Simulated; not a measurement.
```yaml
crystal:
  periodic: [false, false, false]
  atoms:
    - {symbol: Pt, position_ang: [0.403976, 0.139670, -0.409233]}
    - {symbol: C, position_ang: [1.728016, 0.395561, 1.254389]}
    - {symbol: C, position_ang: [0.612466, -0.508977, 1.644112]}
    - {symbol: C, position_ang: [-0.707918, -0.105932, 1.513331]}
    - {symbol: H, position_ang: [1.659745, 1.423013, 1.487358]}
    - {symbol: H, position_ang: [2.732601, -0.021407, 1.161606]}
    - {symbol: H, position_ang: [0.874092, -1.602621, 1.719854]}
    - {symbol: H, position_ang: [-0.921303, 0.968262, 1.756430]}
    - {symbol: H, position_ang: [-1.492358, -0.817430, 1.570822]}
    - {symbol: Cl, position_ang: [1.807692, 0.656414, -2.184091]}
    - {symbol: P, position_ang: [-1.250529, -0.072350, -1.990596]}
    - {symbol: H, position_ang: [-1.043399, -0.991976, -3.049031]}
    - {symbol: H, position_ang: [-1.533004, 1.031400, -2.815615]}
    - {symbol: H, position_ang: [-2.650059, -0.437098, -1.665328]}
basis:
  gaussian: {orbitals: def2-mTZVP}
total_charge: 1
magnetization: {spin_polarized: true, initial_magnetization: 1}
hamiltonian: {xc: {name: wB97M-V}}
scf: {lower_state_search: off}
output: {forces: true}
```

```sh
$ dft run in.yaml --threads 4 --pin off --events-out ev --progress --plain --max-ram 8704MiB
```

Output, abridged:

```
Functional definition: wB97M-V
1602 factors; integrals over basis functions are off by at most 1.1e-3 eV
456 factors; integrals over basis functions are off by at most 5.8e-6 eV
mean field evaluation 1: about -28279.7756 eV, gradient 4.2e1 eV
mean field evaluation 2: about -28274.5456 eV, gradient 6.0e1 eV
mean field evaluation 4: about -28288.3833 eV, gradient 4.2e0 eV
mean field evaluation 8: about -28288.6934 eV, gradient 4.8e-1 eV
mean field evaluation 16: about -28288.7259 eV, gradient 1.1e-1 eV
mean field evaluation 32: about -28288.7455 eV, gradient 2.3e-3 eV
mean field -28288.74552036 eV, -1039.5922230726 hartree, gradient 2.4e-6 eV, S^2 0.756354; 0 other end points of the search recorded, 0 dependent functions left out
reference -28288.74557888 eV, -1039.5922252233 hartree; 38, 37 occupied and 123, 124 virtual orbitals, 1602 factors
Total energy: -28288.74557888 eV, -1039.5922252233 hartree
Atom 0 at     0.403976     0.139670    -0.409233 Å, force     0.957307     0.366811    -1.043587 eV/Å
Atom 1 at     1.728016     0.395561     1.254389 Å, force    -1.535971    -2.326919     1.005710 eV/Å
Atom 2 at     0.612466    -0.508977     1.644112 Å, force     2.947555    -0.929700    -0.090599 eV/Å
Atom 3 at    -0.707918    -0.105932     1.513331 Å, force     0.482892     2.239721    -0.254075 eV/Å
Atom 4 at     1.659745     1.423013     1.487358 Å, force    -0.079190     1.131952     0.109334 eV/Å
Atom 5 at     2.732601    -0.021407     1.161606 Å, force    -0.372769     0.059281     0.013362 eV/Å
Atom 6 at     0.874092    -1.602621     1.719854 Å, force    -0.422171     1.237552    -0.045044 eV/Å
Atom 7 at    -0.921303     0.968262     1.756430 Å, force    -0.130294    -1.100476    -0.301338 eV/Å
Atom 8 at    -1.492358    -0.817430     1.570822 Å, force    -0.600812    -0.410492     0.086080 eV/Å
Atom 9 at     1.807692     0.656414    -2.184091 Å, force    -0.432175    -0.131620     0.721052 eV/Å
Atom 10 at    -1.250529    -0.072350    -1.990596 Å, force    -2.689398    -0.664755    -0.847567 eV/Å
Atom 11 at    -1.043399    -0.991976    -3.049031 Å, force     0.218725     0.039767     0.462530 eV/Å
Atom 12 at    -1.533004     1.031400    -2.815615 Å, force     0.175528     0.144800     0.284728 eV/Å
Atom 13 at    -2.650059    -0.437098    -1.665328 Å, force     1.480772     0.344078    -0.100586 eV/Å
Dipole moment:    -0.644502    -0.211852     0.366168 e Å
Checks for a lower state left out: stability, starts, cluster_reference, orbital_swaps, neighbouring_geometries, increment
```

It took 58 s on 4 threads of Arm Neoverse N1 on a shared host, peak host memory 0.83 GiB.

In the def2 sets Pt takes a core potential; there is no spin–orbit coupling.

The dipole of an ion depends on the origin.
